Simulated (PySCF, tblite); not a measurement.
Compound: C2H13BN2Si2.
Atom-mapped SMILES: `[CH3:1][C@@H:2]1[SiH2:3][SiH2:4][N:5]1[BH2-:6][NH3+:7]` (hydrogens: H8, H9, H10 on C1; H11 on C2; H12, H13 on Si3; H14, H15 on Si4; H16, H17 on B6; H18, H19, H20 on N7)

Jobs on this species (20 atoms, 72 electrons) with PySCF (density fitting) and tblite. Hardware of each: an Arm Neoverse N1 with one thread, no GPU (shared host). The host was shared with other jobs, so the times are rough.

```csv
level and settings,work,basis functions,SCF cycles,wall time
GFN2-xTB,Hessian by finite differences,–,–,?
GFN2-xTB,L-BFGS relaxation,–,–,–
PBE0/pcSseg-1,"shieldings, ring-centre shieldings, charges and field gradients, density and orbital grids written",198,14,73 s
```

**Question.** Fill in the missing figures.

**Answer.** 
